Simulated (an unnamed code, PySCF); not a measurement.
H$_{5}$BO$_{2}$SSi (SMILES OB(O)S[SiH3]), singlet, at a GFN2-xTB geometry. Base run: CASSCF(2,2)/STO-3G (PySCF).

The PySCF input:
```python
from pyscf import gto, scf, mcscf
import numpy

mol = gto.M(
    atom='''
Si    1.672695    0.784511   -0.146090
S     0.482853   -1.005924    0.007585
B    -1.120395   -0.180053    0.083907
O    -2.306946   -0.813244    0.190634
O    -1.080804    1.173101    0.026567
H     1.304617    1.485607   -1.367641
H     1.470258    1.583374    1.053928
H     3.010789    0.214887   -0.214620
H    -2.295714   -1.768394    0.228428
H    -1.929347    1.617558    0.066665
''',
    basis='sto-3g',
    charge=0,
    spin=0,
    verbose=4,
)

mf = scf.RHF(mol)
mf.kernel()
mc = mcscf.CASSCF(mf, 2, 2)
mc.fix_spin_(ss=0.0)
mc.kernel()
occ = numpy.linalg.eigvalsh(mc.fcisolver.make_rdm1(mc.ci, mc.ncas, mc.nelecas))[::-1]
ss = mc.fcisolver.spin_square(mc.ci, mc.ncas, mc.nelecas)[0]
print('natural occupations', occ.round(4), ' <S^2>', round(ss, 4))
```

Programs used: unnamed code, PySCF; a row that names a program was run with it.

Each row names what was changed in the base input (with any setting that the change needs).

| change | ΔE vs base (kcal/mol) | natural occupations | <S^2> of the state | outcome |
|---|---|---|---|---|
| base | 0.000 | 2.00 0.00 | 0.00 | converged |
| active space = 8 electrons, 6 orbitals | ? | ? | 0.00 | converged |
| state_average = 2 states | ? | - | - | converged |
| solver = newton | -6.26 | 1.98 0.02 | 0.00 | converged |
| orbitals = fixed (CASCI) | 0.135 | 2.00 0.00 | 0.00 | converged |
| code = unnamed | ? | - | - | converged |
| start = MP2 natural orbitals | -5.98 | 1.99 0.01 | 0.00 | converged |
| active space = 8 electrons, 8 orbitals | - | - | - | not converged |
| active space = 4 electrons, 3 orbitals | -6.15 | 2.00 1.99 0.01 | 0.00 | converged |
| fix_spin_ = off | 0.000 | 2.00 0.00 | 0.00 | converged |
| correction = SC-NEVPT2 | -111.8 | 2.00 0.00 | 0.00 | converged |

Q: What belongs in the gaps?

A: 
- active space = 8 electrons, 6 orbitals, ΔE vs base (kcal/mol): -13.99
- active space = 8 electrons, 6 orbitals, natural occupations: 2.00 2.00 1.99 1.98 0.03 0.01
- state_average = 2 states, ΔE vs base (kcal/mol): 7.60
- code = unnamed, ΔE vs base (kcal/mol): -9.03

Active orbitals are taken around the Fermi level unless the row says otherwise; CASSCF can end in different local minima, and two programs can end on different orbitals. State-averaged rows give the lowest state.
